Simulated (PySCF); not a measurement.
C₅H₆O₂, SMILES CC(=O)[C@H]1C=CO1.

Geometry: PBE0-D3(BJ)/def2-SVP. The structure was generated by enumeration; whether it is a known compound was not checked. The values are those of a single conformer.

Computed with PySCF with ωB97X/def2-TZVP.

Question: Estimate the frontier levels, gap, dipole moment and polarisability. (Estimate from the structure and the level; the computed values follow.)

Answer: 
| Item | Value |
|---|---|
| highest occupied level | -9.42 eV |
| lowest empty level | 1.47 eV |
| orbital gap | 10.89 eV |
| dipole moment | 2.58 D |
| quadrupole, principal values (traceless, Buckingham form, about the centre of nuclear charge) | -8.46, 2.56, 5.90 D·Å |
| mean static polarisability | 60.2 bohr³ (8.92 Å³) |
| polarisability, principal values | 49.2, 59.4, 72.1 bohr³ |
